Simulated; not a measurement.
# Abstraction of Cl: CHCl2I + GeH3 → CHClI + GeH3Cl

Species: CHCl2I `ClC(Cl)I`, singlet; GeH3 `[GeH3]`, doublet; CHClI `Cl[CH]I`, doublet; GeH3Cl (chlorogermane) `[Cl][GeH3]`, singlet. A radical takes Cl: the energy is the difference in strength between the C–Cl bond broken and the Ge–Cl bond made.

Shapes, held fixed at every level: PBE0-D4/def2-TZVP. Programs: an electronic-structure code. The zero-point and thermal change to 298 K, harmonic and unscaled (PBE0-D4/def2-TZVP), is -0.3 kJ/mol.

```tsv
level	kind	ΔH(298 K) (kJ/mol)	less CCSD(T)/def2-TZVPP	core time (sum over the molecules)
MP2/def2-SVP	perturbation theory	-83.7	+18.0	–
SPW92/def2-TZVPP	LDA	-86.2	+15.5	6.3 s
PBE-D4/def2-TZVPP	GGA	-93.8	+7.9	12 s
B3LYP-D4/def2-TZVPP	global hybrid	-103.5	-1.8	20 s
PBE0-D4/def2-TZVPP	global hybrid	-101.8	-0.1	14 s
CCSD(T)/def2-SVP	coupled cluster or CI	-94.8	+6.9	15 s
CCSD(T)/def2-TZVPP	coupled cluster or CI	-101.7	0.0	3.1 min
```

The highest level, CCSD(T)/def2-TZVPP, gives ΔH(298 K) = -101.7 kJ/mol; the levels span -103.5 to -83.7. The column of differences is taken from that level and isn't an error. No measured value is set beside it here. Spin contamination: CHClI (⟨S²⟩ up to 0.78). Open shells run unrestricted. For atoms past krypton def2 sets carry core potentials with scalar relativity. Relativity is left out for Ge. Outer-core shells of Ge, I are correlated, in sets that cover them unevenly. Core time is wall time times threads, on shared x86 and Arm servers, and rough.

Cost: 28 timed runs behind this (inputs of 4 to 5 atoms) needed 0.4 to 59 s of wall time each (median 2.2 s), on 2 threads (processor not recorded). Among them: CCSD(T)/def2-SVP single point (4 runs), 0.7 to 3.7 s each; PBE0-D4/def2-TZVP vibrational analysis (4 runs), 6.5 to 55 s each. The times give a sense of scale, and aren't a controlled comparison. The program was a development build.
